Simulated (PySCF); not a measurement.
C8H13P2 (charge -1).
Bonds: C1–C2, C2–C3 (aromatic), C3–P4 (aromatic), P4–C5 (aromatic), C5–C6, C6–C7, C6–C8, C6–C9, C5–P10 (aromatic), C2–P10 (aromatic). Hydrogens: H11, H12, H13 on C1; H14 on C3; H15, H16, H17 on C7; H18, H19, H20 on C8; H21, H22, H23 on C9.

Definitions: NICS(0) = −σiso at the ring centroid; NICS(1) = −σiso and NICS(1)zz = −σzz at ±1 Å along the ring normal z. Level: GIAO PBE0/pcSseg-1 (PySCF, non-relativistic, gas phase) on the GFN2-xTB geometry, one conformer.

Ring bond lengths (Å), with Mayer bond orders in brackets: C2–C3 1.370 (1.53), C3–P4 1.741 (1.23), P4–C5 1.742 (1.31), C5–P10 1.743 (1.29), P10–C2 1.755 (1.20).

Task: Give the NICS values of each ring in ppm.

Result: 
| ring | type | NICS(0) | NICS(1), two faces | NICS(1)zz, two faces | rms pucker (Å) | centre to ring atoms, mean (Å) |
| --- | --- | --- | --- | --- | --- | --- |
| C2–C3–P4–C5–P10 | 5-membered ring with 2 P; formal bonds all aromatic | -9.7 | -10.3 / -10.0 | -25.2 / -24.5 | 0.01 | 1.41 |

Task: What can be read from them?

Result: 
- C2–C3–P4–C5–P10: mean NICS(1)zz -24.8 ppm, shielded.

Task: What does the geometric index give? HOMA takes Krygowski's 1993 parameters.

Result: 
- C2–C3–P4–C5–P10: HOMA 0.77; the largest term is that of P10–C2, α(R − Ropt)² = 0.39.

Task: How shielded are the nuclei of the rings and their hydrogens (means over atoms taken as equivalent)?

Result: 
```csv
atoms,environment,σ isotropic (ppm),"principal values of the symmetric part, first atom (ppm)"
C2,substituted aromatic carbon,32.2,"-76.4, 35.1, 137.9"
C3,aromatic CH carbon,44.3,"-62.8, 63.4, 132.3"
P4,phosphorus bonded to 2 C,154.4,"-33.0, 149.4, 346.6"
C5,substituted aromatic carbon,-21.2,"-160.3, -31.0, 127.6"
P10,phosphorus bonded to 2 C,159.1,"-4.4, 133.3, 348.4"
H14,aromatic hydrogen,24.22,"22.2, 23.9, 26.6"
```

On Arm Neoverse V1, one thread, shared host with 32 logical CPUs at a one-minute load of 9.6, this took 77 s of wall time (with the writing of density and orbital grids) and 1.2 GiB of memory at its peak. This is the whole shielding run at PBE0/pcSseg-1, SCF included.

Shape of the structure used: `[CH3:1][c:2]1[cH:3][p-:4][c:5]([C:6]([CH3:7])([CH3:8])[CH3:9])[p:10]1`: P4–C5–C6–C7 88°.
